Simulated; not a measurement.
Program: an electronic-structure code. Geometries: PBE0-D4/def2-TZVP. ΔE: electronic, gas phase. CCSD(T)/CBS adds triple-zeta CCSD(T) − MP2 to the extrapolated MP2 energy (def2 sets, frozen cores). This one scheme is used for every species. DFT in def2-TZVPP. B3LYP here is the variant with VWN-RPA as its local correlation; programs differ in this. HSE06 is defined as in plane-wave codes. One conformer a species, not always the lowest.

Reaction (formal exchange of groups at a C–C bond): `BCC[SiH2]Cl` + BH₃ → `BC[SiH2]Cl` + `BC`

(1) Is it downhill or uphill in electronic energy at CCSD(T)/CBS, and by how much? (Best estimate.)

(2) What do these levels give: BHLYP-D4, ωB97M-V, B2PLYP, PBE-QIDH, B3LYP, HSE06, HF/def2-SVP, CCSD/def2-SVP, MP2/def2-QZVPP, HF/CBS(def2), MP2/CBS(def2), CCSD/CBS(def2)? (Estimate.)

(3) What do rigid-rotor, harmonic-oscillator terms from PBE0-D4/def2-TZVP frequencies (298.15 K, 1 bar) make of the CCSD(T)/CBS value? (Best estimate.)

Largest T1 diagnostic among the species: 0.010.

## Answers

(1) Computed: Downhill: ΔE = -78.9 kJ/mol.

(2) The calculation gave: BHLYP-D4 -78.8, ωB97M-V -81.9, B2PLYP -83.3, PBE-QIDH -83.4, B3LYP -86.5, HSE06 -88.1, HF/def2-SVP -72.2, CCSD/def2-SVP -72.8, MP2/def2-QZVPP -79.6, HF/CBS(def2) -75.5, MP2/CBS(def2) -79.8, CCSD/CBS(def2) -78.4 kJ/mol.

(3) The calculation gave: ΔZPE = +5.5 kJ/mol, ΔH = -74.4 kJ/mol, ΔS = 27 J/(mol·K), ΔG = -82.5 kJ/mol.

From BLYP to BHLYP (50 % exact exchange), in def2-TZVPP and without D4, ΔE moves by +5.7 kJ/mol. At CCSD(T), def2-SVP lies +6.1 kJ/mol from the extrapolated value and def2-TZVPP +0.3 kJ/mol. Leaving LDA and LC-ωPBE aside and taking each functional with its dispersion term where it has one, the values, not all of them listed here, spread over 12.1 kJ/mol, from B97M-V to ωB97X-V.

Wall-clock times of runs on species here (4 to 13 atoms): CCSD(T)/def2-SVP single point (4 runs), 0.3 to 27 s each on 2 to 4 threads; CCSD(T)/def2-QZVPP single point (2 runs), 4.6 to 6.5 s each on 2 threads, plus one NVIDIA H100 GPU for one of the runs; B97M-V/def2-TZVPP single point (4 runs), 1.1 to 30 s each on 2 to 4 threads; PBE0-D4/def2-TZVP vibrational analysis (4 runs), 3.5 s to 8.7 min each on 2 to 4 threads. The processor was Arm Neoverse V1 (where recorded). Some hosts and some GPUs were shared, so the times are rough. The program was a development build.
